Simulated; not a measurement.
Consider the formal exchange of groups at the Si–C bond: `N=CC([SiH3])Cl` + `[SiH3]Cl` → `[SiH3][SiH2]Cl` + `N=CCCl`.

Program: an electronic-structure code. Geometries: PBE0-D4/def2-TZVP. ΔE: electronic, gas phase. CCSD(T)/CBS is the MP2 limit (def2-TZVPP, def2-QZVPP) plus CCSD(T) − MP2 in def2-TZVPP, frozen cores. This one scheme is used for every species. Functionals use def2-TZVPP. B3LYP here is the variant with VWN-RPA as its local correlation; programs differ in this. Each species was taken in one conformer, which may not be the lowest.

| level | ΔE (kcal/mol) | difference from CCSD(T)/CBS |
| --- | --- | --- |
| LDA (SPW92) | -6.1 | -3.2 |
| revPBE-D4 | -5.2 | -2.3 |
| B3LYP-D4 | -3.5 | -0.6 |
| r2SCAN0-D4 | -4.4 | -1.5 |
| BHLYP-D4 | -3.1 | -0.2 |
| ωB97X-V | -3.8 | -0.9 |
| B2PLYP | -3.0 | -0.1 |
| PBE | -6.5 | -3.6 |
| r2SCANh | -4.5 | -1.6 |
| CAM-B3LYP | -3.6 | -0.7 |
| RPA@PBE/def2-TZVPP | -1.8 | 1.1 |
| MP2/def2-TZVPP | -1.0 | 1.9 |
| SCS-MP2/def2-TZVPP | -1.0 | 1.9 |
| CCSD/def2-TZVPP | -2.9 | 0.0 |
| MP2/def2-QZVPP | -1.0 | 1.9 |
| CCSD/CBS(def2) | -3.1 | -0.2 |
| CCSD(T)/CBS | -2.9 | 0 |

**Question.** What do rigid-rotor, harmonic-oscillator terms from PBE0-D4/def2-TZVP frequencies (298.15 K, 1 bar) make of the CCSD(T)/CBS value? (Estimate.)

**Answer.** The calculation gave: ΔZPE = +1.6 kcal/mol, ΔH = -1.4 kcal/mol, ΔS = 14 J/(mol·K), ΔG = -2.4 kcal/mol.

Largest T1 diagnostic among the species: 0.012.

Leaving LDA and LC-ωPBE aside and taking each functional with its dispersion term where it has one, the values, not all of them listed here, spread over 3.6 kcal/mol, from PBE-D4 to ωB97M-V. From BLYP to BHLYP (50 % exact exchange), in def2-TZVPP and without D4, ΔE moves by +0.9 kcal/mol.

CCSD(T)/CBS has its own doubt, a few kJ/mol and more with outer-core shells, so smaller differences from it don't rank the levels.

Wall-clock times of runs on species here (5 to 11 atoms): revPBE-D4/def2-TZVPP single point (4 runs), 0.95 to 2.5 s each; BHLYP-D4/def2-TZVPP single point (4 runs), 1.2 to 3.9 s each; r2SCAN0-D4/def2-TZVPP single point (4 runs), 2.4 to 7 s each; B97M-V/def2-TZVPP single point (4 runs), 3.9 to 10 s each; PBE0-D4/def2-TZVP relaxation (4 runs), 5.5 to 39 s each; PBE0-D4/def2-TZVP vibrational analysis (4 runs), 13 s to 3.1 min each. They ran on 2 to 4 threads of Arm Neoverse V1 or Arm Neoverse V2 (where recorded). Some hosts were shared with other jobs. The program was a development build.
